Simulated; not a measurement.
Reactions of C2H8GeSi (`C[CH]1[SiH2][GeH2]1`).

Calculated with an electronic-structure code (gas phase, PBE0-D4/def2-TZVP geometries, no zero-point term in ΔE). CBS: MP2 limit from def2 TZ/QZ plus the TZ coupled-cluster correction, frozen cores. This one scheme is used for every species. Functionals use def2-TZVPP. B3LYP here is the variant with VWN-RPA as its local correlation; programs differ in this. For Ge outer-core shells are correlated without core-valence functions, which leaves a few kJ/mol of doubt a bond. Scalar relativity is left out up to krypton. Each species was taken in one conformer, which may not be the lowest.

| reaction | HF/CBS(def2) (eV) | PBE0-D4 (eV) | B3LYP-D4 (eV) | CCSD(T)/CBS(def2) (eV) |
| --- | --- | --- | --- | --- |
| `C[CH]1[SiH2][GeH2]1` + H–F → `F[CH]1[SiH2][GeH2]1` + CH₄ | 0.56 | 0.68 | 0.57 | 0.80 |
| `C[CH]1[SiH2][GeH2]1` + `C[O][Ge]([OH])([O]C)[O]C` → `C[O][Ge]([O]C)([O]C)[O]C` + `[CH2]1[SiH2][GeH2]1` | 0.36 | 0.50 | 0.44 | 0.51 |
| `C[CH]1[SiH2][GeH2]1` + H₂O → `O[CH]1[SiH2][GeH2]1` + CH₄ | 0.58 | 0.61 | 0.55 | 0.71 |
| `C[CH]1[SiH2][GeH2]1` + `O[SiH2]N[SiH2]Cl` → `CN([SiH2]O)[SiH2]Cl` + `[CH2]1[SiH2][GeH2]1` | 0.40 | 0.37 | 0.35 | 0.41 |

Largest T1 diagnostic: 0.013, for `F[CH]1[SiH2][GeH2]1`.

Wall times of runs on species here: CCSD(T)/def2-TZVPP single point (11 runs), 0.25 s to 2.4 min each. They ran on 2 to 5 threads of various AMD EPYC, Arm Neoverse and Intel Xeon processors (where recorded), plus one NVIDIA H100 GPU for 3 of the runs. Some shared hosts and GPUs; development build.
